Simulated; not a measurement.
Two members of one family (Series W(CH)X3), computed with an electronic-structure code in the gas phase; def2 core potentials for W, no spin–orbit coupling. Names give formal oxidation states. A dash marks a value that wasn't run or was left out as unsound. The structures are stationary points that may keep the symmetry of their start. Remarks come from the PBE and PBE0 runs and from stability tests at other levels; not every state was tested.

First: W(CH)(OH)3 (singlet, charge 0, PBE0-D4/def2-SVP geometry).

```xyz
9

W     0.038    0.154   -0.336
C    -0.139   -0.570    1.243
H    -0.248   -1.022    2.232
O    -1.628    0.972   -0.714
H    -2.391    0.966   -0.126
O     0.443   -1.275   -1.512
H     0.524   -2.196   -1.249
O     1.454    1.401   -0.173
H     1.948    1.571    0.634
```

```csv
level,HOMO (eV),LUMO (eV),gap (eV),vertical triplet (eV)
r2SCAN-D4/def2-TZVP,-5.97,-1.15,4.81,3.82
PBE0-D4/def2-SVP,-6.99,-0.33,6.66,–
PBE0-D4/def2-TZVP,-6.97,-0.45,6.52,3.76
PBE0-D4/def2-TZVPD,-7.01,-0.60,6.42,–
ωB97X-V/def2-TZVP,-9.30,1.68,10.97,–
```

Metal–donor distances: 1 × C 1.75 Å, 3 × O 1.89 Å. Remarks: restricted SCF unstable in HF.

Second: W(CH)(NH2)3 (singlet, charge 0, PBE0-D4/def2-SVP geometry).

```xyz
12

W     0.014   -0.031    0.007
C     0.687   -1.599    0.357
H     1.110   -2.583    0.575
N    -1.413    0.147    1.340
H    -2.003    0.976    1.394
H    -1.687   -0.516    2.057
N    -0.602   -0.214   -1.845
H    -0.540   -1.026   -2.448
H    -1.052    0.553   -2.344
N     1.539    1.175    0.258
H     1.460    2.182    0.124
H     2.487    0.936    0.526
```

Q: Estimate how these quantities change from the first to the second (second minus first).

A: 
```csv
level,Δ HOMO (eV),Δ LUMO (eV),Δ gap (eV),Δ vertical triplet (eV)
r2SCAN-D4/def2-TZVP,0.50,0.57,0.08,0.06
PBE0-D4/def2-SVP,0.58,0.29,-0.29,–
PBE0-D4/def2-TZVP,0.53,0.30,-0.23,0.09
PBE0-D4/def2-TZVPD,0.49,0.18,-0.31,–
ωB97X-V/def2-TZVP,0.53,-0.08,-0.61,–
```

Metal–donor distances: 1 × C 1.74 Å, 3 × N 1.96 Å. Remarks: restricted SCF unstable in HF.

Wall-clock times with 9 to 12 atoms in the input: PBE0-D4/def2-SVP single point (2 runs), 0.65 to 1.4 s each; PBE0-D4/def2-SVP relaxation (2 runs), 6 to 9.5 s each; PBE0-D4/def2-TZVPD single point (4 runs), 1.6 to 18 s each; wB97X-V/def2-TZVP single point (3 runs), 3 to 90 s each; PBE0-D4/def2-TZVP single point (6 runs), 1.7 to 44 s each; r2SCAN-D4/def2-TZVP single point (5 runs), 1.4 to 52 s each. They ran on 4 threads of Arm Neoverse V1 or Intel Xeon 6975P-C. Each time covers all that its run computed. The hosts were shared, so the times are rough. The program was a development build.
